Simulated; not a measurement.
Reactions of CH$_{5}$ClOSn, SMILES `O[CH2][SnH2][Cl]`.

Program: an electronic-structure code. Geometries: PBE0-D4/def2-TZVP. ΔE: electronic, gas phase. CCSD(T)/CBS is the MP2 limit (def2-TZVPP, def2-QZVPP) plus CCSD(T) − MP2 in def2-TZVPP, frozen cores. This one scheme is used for every species, atoms too. Functionals use def2-TZVPP. Open shells (•) are unrestricted, without spin–orbit coupling. Spin–orbit coupling would lower the free atoms: a little for C, Cl, O; strongly for Sn. def2 core potentials past Kr. For Sn outer-core shells are correlated without core-valence functions, so the limit isn't a true one: a few kJ/mol of doubt a bond, and 10 to 20 or more in all where bonds break to atoms. Each species was taken in one conformer, which may not be the lowest.

```
                                                     reaction  ωB97M-V (kJ/mol)  ωB97X-V (kJ/mol)  r2SCAN-D4 (kJ/mol)  MP2/CBS(def2) (kJ/mol)  CCSD(T)/CBS(def2) (kJ/mol)
        `O[CH2][SnH2][Cl]` + CH₃SH → `C[S][SnH2][Cl]` + CH₃OH               -89               -89                 -95                     -98                         -93
         `O[CH2][SnH2][Cl]` + NH₃ → `[NH2][SnH2][Cl]` + CH₃OH               -31               -33                 -33                     -31                         -31
               `O[CH2][SnH2][Cl]` + H₂ → `[Cl][SnH3]` + CH₃OH               -49               -51                 -47                     -35                         -43
`O[CH2][SnH2][Cl]` + `OB[SiH3]` → `OCOB[SiH3]` + `[Cl][SnH3]`                14                11                  12                      31                          24
    `O[CH2][SnH2][Cl]` → `[CH2]` (triplet) + `[OH][SnH2][Cl]`               332               339                 302                     333                         326
              `O[CH2][SnH2][Cl]` → C• + Cl• + 5 H• + O• + Sn•              2799              2811                2793                    2837                        2816
          `O[CH2][SnH2][Cl]` + H₂S → `[SH][SnH2][Cl]` + CH₃OH               -90               -90                 -95                     -94                         -91
            `O[CH2][SnH2][Cl]` + H₂ → `[CH3][SnH2][Cl]` + H₂O              -136              -133                -134                    -146                        -142
               `O[CH2][SnH2][Cl]` → `[CH2]O`• + `[Cl][SnH2]`•               251               257                 225                     284                         269
`O[CH2][SnH2][Cl]` + `CC(O)Cl` → `[Cl][SnH2][Cl]` + `CC(O)CO`              -146              -147                -144                    -148                        -147
```

Largest T1 diagnostic: 0.016, for `[CH2]O`•.

Wall times of runs on species here (2 to 13 atoms): PBE0-D4/def2-TZVPP single point (21 runs), 0.05 to 6 s each on 2 to 4 threads; B97M-V/def2-TZVPP single point (19 runs), 0.15 to 19 s each on 2 to 4 threads; CCSD(T)/def2-TZVPP single point (21 runs), 0.1 s to 3.8 min each on 2 to 4 threads, plus one NVIDIA H100 GPU for 2 of the runs; CCSD(T)/def2-QZVPP single point (8 runs), 0.15 to 87 s each on 2 to 4 threads, plus one NVIDIA H100 GPU for one of the runs; MP2/def2-QZVPP single point (13 runs), 2.8 to 36 s each on 2 to 4 threads, plus one NVIDIA H100 GPU for one of the runs; PBE0-D4/def2-TZVP vibrational analysis (19 runs), 0.15 s to 5.9 min each on 2 to 4 threads. They ran on various AMD EPYC, Arm Neoverse and Intel Xeon processors (where recorded). Some hosts and some GPUs were shared, so the times are rough. The program was a development build.
